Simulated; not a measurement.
## A rate constant, worked out

An elementary step of C₂H₉NSi, closed shell (C₂H₉NSi (C[SiH](C)N) → C₂H₆Si (C[Si]C) + NH₃ (still joined by a long Si–N bond); Si–N, Si–H broken or loosened, N–H formed or tightened). The start structure is the reactant molecule, and the electronic barrier above it is 3.358 eV by CCSD(T) at an estimated basis limit (MP2 extrapolated from triple and quadruple zeta, plus CCSD(T) − MP2 in triple zeta). Computed with an electronic-structure code (basis: def2-TZVPP and def2-QZVPP); correlated methods freeze the cores. Extrapolation: Hartree–Fock as exp(−7.88 √X), correlation as X^−2.97. Harmonic wavenumbers at PBE0-D4/def2-TZVP, in cm⁻¹:

Start: 143, 163, 170, 197, 269, 273, 424, 617, 646, 694, 729, 743, 809, 858, 864, 928, 941, 1272, 1277, 1444, 1445, 1451, 1457, 1587, 2138, 3046, 3046, 3127, 3127, 3134, 3136, 3593, 3683.

Saddle: 1534i, 149, 164, 173, 200, 254, 257, 533, 601, 648, 676, 682, 724, 781, 825, 865, 1167, 1256, 1265, 1435, 1444, 1447, 1458, 1512, 1826, 3022, 3025, 3107, 3110, 3130, 3131, 3475, 3637.

**Question.** Work out the transition-state-theory rate constant at 700 K from these numbers alone (harmonic vibrations; rotation, path degeneracy and anharmonicity left out), and the Wigner tunnelling factor. Use 1 cm⁻¹ = 1.2398 × 10⁻⁴ eV and k_B = 8.617 × 10⁻⁵ eV/K.

**Answer.** Zero-point energies, half the sums: start 47431/2 cm⁻¹ = 2.9403 eV; saddle, real modes only, 45979/2 cm⁻¹ = 2.8503 eV.
Barrier with zero-point energy: 3.358 + 2.8503 − 2.9403 = 3.2680 eV.
k_BT = 0.06032 eV, so the barrier is 54.18 k_BT.
Vibrational partition functions from the zero-point level, ln q = −Σ ln(1 − exp(−hν/k_BT)): start 9.923, saddle 9.705.
k = (k_BT/h) exp(ln q‡ − ln q) exp(−E0/k_BT), with log₁₀(k_BT/h in s⁻¹) = 13.16: log₁₀ k = 13.16 + (-0.218 − 54.18)/2.3026 = -10.46, so k ≈ 3 × 10^(-11) s⁻¹.
Wigner factor: 1 + (hν‡/k_BT)²/24 = 1 + (3.15)²/24 = 1.41. A change of 1 kcal/mol (0.043 eV) in the barrier would change k by a factor of 2.1 at this temperature.

No T1 diagnostic of these runs exceeds 0.012. The restricted Hartree–Fock reference is unstable towards an unrestricted one at one or more of these structures.

Losses and insertions of silylenes and their heavier kin drive the gas-phase chemistry of silicon and germanium vapour deposition.

For scale, one of the runs: CCSD(T)/def2-TZVPP, 261 basis functions (an equivalent command: `dft run in.yaml --threads 4`). The run took 65 s on 4 CPU threads (shared host), with 6.2 GiB of host memory at its peak.
